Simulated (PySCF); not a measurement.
Species: C3H3Br.
SMILES: `C=C=CBr`

Computed with PBE0-D3(BJ)/def2-TZVP geometry optimisation, gas phase (PySCF 2.14.0).

Masses are those of the commonest isotopes; rigid-rotor values at the optimised geometry. 

Task: What are A, B and C (cm⁻¹)?

Result: Ia = 17.67, Ib = 251.19, Ic = 265.37 u·Å²; 505379 MHz·u·Å²/I gives 28606, 2012 and 1904 MHz, that is A = 0.95418, B = 0.06711, C = 0.06352 cm⁻¹.

Task: Classify the top.

Result: A near-prolate asymmetric top. Ray's parameter κ = (2B − A − C)/(A − C) = -0.992; −1 is the prolate and +1 the oblate limit.

Task: Is it planar, by Δ = Ic − Ia − Ib?

Result: Not planar: Δ = Ic − Ia − Ib = -3.48 u·Å². For a rigid frame Δ = −2 Σ m c², so Σ m c² = 1.74 u·Å² lies off the ab plane, practically all of it from hydrogen. The atom farthest from that plane is 0.93 Å away.

Task: Give the other two planar moments, Paa and Pbb, and the rms extents of the mass along the axes.

Result: Paa = Σ m a² = (Ib + Ic − Ia)/2 = 249.45 and Pbb = Σ m b² = (Ia + Ic − Ib)/2 = 15.93 u·Å². With the mass M = 117.94 u, the rms extents √(P/M) along a, b and c are 1.45, 0.37, 0.12 Å.

Task: Which lines would a microwave search look for?

Result: The dipole components are |μa| = 1.64 D, |μb| = 0.36 D, |μc| = 0.00 D; the mirror of this Cs structure is the ab plane, so μc vanishes by symmetry and there are no c-type lines. The squared components, which scale the intensities, stand as 1.00 : 0.05 (a : b). Some lines, for components of 0.1 D or more:

```json
{"type": "a", "branch": "Q", "J(Ka,Kc)": "2(1,1) ← 2(1,2)", "MHz": "323", "lower level (cm⁻¹)": "1.275"}
{"type": "a", "branch": "Q", "J(Ka,Kc)": "3(1,2) ← 3(1,3)", "MHz": "645", "lower level (cm⁻¹)": "1.662"}
{"type": "a", "branch": "R", "J(Ka,Kc)": "2(1,1) ← 1(1,0)", "MHz": "7940", "lower level (cm⁻¹)": "1.021"}
{"type": "a", "branch": "R", "J(Ka,Kc)": "3(1,3) ← 2(1,2)", "MHz": "11588", "lower level (cm⁻¹)": "1.275"}
{"type": "a", "branch": "R", "J(Ka,Kc)": "3(0,3) ← 2(0,2)", "MHz": "11748", "lower level (cm⁻¹)": "0.392"}
{"type": "a", "branch": "R", "J(Ka,Kc)": "3(2,1) ← 2(2,0)", "MHz": "11750", "lower level (cm⁻¹)": "3.947"}
{"type": "a", "branch": "R", "J(Ka,Kc)": "4(1,4) ← 3(1,3)", "MHz": "15450", "lower level (cm⁻¹)": "1.662"}
{"type": "a", "branch": "R", "J(Ka,Kc)": "4(2,2) ← 3(2,1)", "MHz": "15669", "lower level (cm⁻¹)": "4.339"}
{"type": "a", "branch": "R", "J(Ka,Kc)": "4(1,3) ← 3(1,2)", "MHz": "15880", "lower level (cm⁻¹)": "1.683"}
{"type": "b", "branch": "Q", "J(Ka,Kc)": "2(1,1) ← 2(0,2)", "MHz": "26809", "lower level (cm⁻¹)": "0.392"}
{"type": "b", "branch": "R", "J(Ka,Kc)": "2(1,2) ← 1(0,1)", "MHz": "34319", "lower level (cm⁻¹)": "0.131"}
{"type": "b", "branch": "R", "J(Ka,Kc)": "3(1,3) ← 2(0,2)", "MHz": "38074", "lower level (cm⁻¹)": "0.392"}
{"type": "b", "branch": "R", "J(Ka,Kc)": "4(1,4) ← 3(0,3)", "MHz": "41776", "lower level (cm⁻¹)": "0.784"}
{"type": "b", "branch": "R", "J(Ka,Kc)": "3(2,2) ← 2(1,1)", "MHz": "91530", "lower level (cm⁻¹)": "1.286"}
{"type": "b", "branch": "R", "J(Ka,Kc)": "4(2,3) ← 3(1,2)", "MHz": "95285", "lower level (cm⁻¹)": "1.683"}
{"type": "b", "branch": "Q", "J(Ka,Kc)": "4(3,1) ← 4(2,2)", "MHz": "133233", "lower level (cm⁻¹)": "4.862"}
{"type": "b", "branch": "Q", "J(Ka,Kc)": "3(3,0) ← 3(2,1)", "MHz": "133236", "lower level (cm⁻¹)": "4.339"}
{"type": "b", "branch": "Q", "J(Ka,Kc)": "3(3,1) ← 3(2,2)", "MHz": "133237", "lower level (cm⁻¹)": "4.339"}
{"type": "b", "branch": "Q", "J(Ka,Kc)": "4(3,2) ← 4(2,3)", "MHz": "133238", "lower level (cm⁻¹)": "4.862"}
{"type": "b", "branch": "R", "J(Ka,Kc)": "3(3,1) ← 2(2,0)", "MHz": "144986", "lower level (cm⁻¹)": "3.947"}
{"type": "b", "branch": "R", "J(Ka,Kc)": "4(3,1) ← 3(2,2)", "MHz": "148904", "lower level (cm⁻¹)": "4.339"}
{"type": "b", "branch": "Q", "J(Ka,Kc)": "4(4,0) ← 4(3,1)", "MHz": "186532", "lower level (cm⁻¹)": "9.306"}
{"type": "b", "branch": "Q", "J(Ka,Kc)": "4(4,1) ← 4(3,2)", "MHz": "186532", "lower level (cm⁻¹)": "9.306"}
{"type": "b", "branch": "R", "J(Ka,Kc)": "4(4,1) ← 3(3,0)", "MHz": "202198", "lower level (cm⁻¹)": "8.784"}
{"type": "b", "branch": "R", "J(Ka,Kc)": "4(4,0) ← 3(3,1)", "MHz": "202198", "lower level (cm⁻¹)": "8.784"}
```

Task: Estimate the classical rotational partition function at 10 K, 50 K and 100 K.

Result: Point group Cs, symmetry number σ = 1; q = (√π/σ)·√((kT/h)³/(ABC)), k/h = 20836.6 MHz/K: 509 at 10 K, 5690 at 50 K, 16100 at 100 K.

No frequency check. Zero-point vibration and centrifugal distortion are left out. Quadrupole hyperfine structure (79Br) is left out.

Run time: the PBE0-D3(BJ)/def2-TZVP geometry optimisation behind this (7 atoms in its input) took 58 s (wall time) on one thread of Arm Neoverse V1, with a peak memory of 0.62 GiB. The host was shared, so the time is rough.
